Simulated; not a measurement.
```yaml
crystal:
  periodic: [false, false, false]
  atoms:
    - {symbol: Cr, position_ang: [0.962407, -0.035245, 1.117487]}
    - {symbol: Br, position_ang: [0.643099, -0.016019, 3.701717]}
    - {symbol: Br, position_ang: [3.562376, -0.134152, 1.174589]}
    - {symbol: O, position_ang: [-0.942515, -0.114665, 0.943994]}
    - {symbol: C, position_ang: [-1.716048, 0.897147, 0.699488]}
    - {symbol: C, position_ang: [-3.179032, 0.538680, 0.520745]}
    - {symbol: C, position_ang: [-1.294445, 2.242811, 0.646851]}
    - {symbol: C, position_ang: [0.040912, 2.661351, 0.873340]}
    - {symbol: C, position_ang: [0.399895, 4.134995, 0.878432]}
    - {symbol: O, position_ang: [1.019260, 1.856314, 1.125380]}
    - {symbol: H, position_ang: [-3.808532, 1.424625, 0.292894]}
    - {symbol: H, position_ang: [-3.301588, -0.204908, -0.300648]}
    - {symbol: H, position_ang: [-3.575925, 0.048860, 1.440133]}
    - {symbol: H, position_ang: [-2.059996, 3.018795, 0.473871]}
    - {symbol: H, position_ang: [-0.437183, 4.775813, 0.528444]}
    - {symbol: H, position_ang: [1.286166, 4.316297, 0.229254]}
    - {symbol: H, position_ang: [0.692056, 4.472391, 1.900724]}
    - {symbol: O, position_ang: [0.909598, -1.926176, 1.105434]}
    - {symbol: C, position_ang: [0.787420, -2.692919, 0.072881]}
    - {symbol: C, position_ang: [0.698630, -4.176030, 0.377035]}
    - {symbol: C, position_ang: [0.766850, -2.224969, -1.265075]}
    - {symbol: C, position_ang: [0.910227, -0.868017, -1.625239]}
    - {symbol: C, position_ang: [0.951035, -0.456563, -3.084587]}
    - {symbol: O, position_ang: [1.065438, 0.110324, -0.788155]}
    - {symbol: H, position_ang: [-0.133805, -4.379022, 1.090811]}
    - {symbol: H, position_ang: [0.539936, -4.786923, -0.537718]}
    - {symbol: H, position_ang: [1.629071, -4.530977, 0.879746]}
    - {symbol: H, position_ang: [0.688280, -2.970022, -2.075602]}
    - {symbol: H, position_ang: [0.775828, -1.311484, -3.771240]}
    - {symbol: H, position_ang: [1.935367, 0.002829, -3.335781]}
    - {symbol: H, position_ang: [0.185199, 0.326890, -3.289225]}
basis:
  gaussian: {orbitals: def2-SVP, initial_orbitals: start.molden}
total_charge: -2
hamiltonian: {xc: pbe}
correlation: {method: rpa}
scf: {omitted_lower_state_checks: [starts]}
```

The file start.molden holds the orbitals of an earlier run on this structure, at another level or in another basis.

```sh
$ dft run in.yaml --threads 2 --pin off --events-out ev --progress --plain --max-ram 22528MiB --backend cuda --devices 0, --max-vram 18GiB
```

It prints (some lines left out):

```
Functional definition: PBE
3677 factors; integrals over basis functions are off by at most 1.3e-3 eV
mean field evaluation 1: about -187220.0393 eV, gradient 2.0e1 eV
mean field evaluation 2: about -187221.4181 eV, gradient 2.2e0 eV
mean field evaluation 4: about -187221.4570 eV, gradient 4.9e-1 eV
mean field evaluation 8: about -187221.4580 eV, gradient 1.2e-5 eV
mean field -187221.45804166 eV, -6880.2616797687 hartree, gradient 1.7e-6 eV, S^2 0.000000; 0 other end points of the search recorded, 0 dependent functions left out; unrestricted orbitals would lower it
mean field evaluation 16: about -187025.0334 eV, gradient 9.8e0 eV
mean field evaluation 32: about -187029.3705 eV, gradient 8.4e-2 eV
37 core orbitals not correlated: weight in the atoms' cores, before any rotation towards them, 1.000 or more for the frozen orbitals, at most 0.000 for the correlated occupied ones
reference -187017.03569396 eV, -6872.7492970534 hartree; 64, 64 occupied and 260, 260 virtual orbitals, 3677 factors
Error: the energy between an occupied orbital and the lowest state that it is excited into in its spin channel is -0.2152 eV and must be positive: a state without a gap has no random-phase energy
```

Problem. Can the result of this run be used?

Solution. No. The run stopped with an error. The reference has no gap: an occupied orbital lies above an empty one, and the correlation energy can't be formed.

The run behind this (31 atoms in its input) lasted 15 s of wall time on one NVIDIA H100 GPU, with 2 threads of AMD EPYC 7R13. The host and GPU were shared, so the time is rough. The program was a development build.
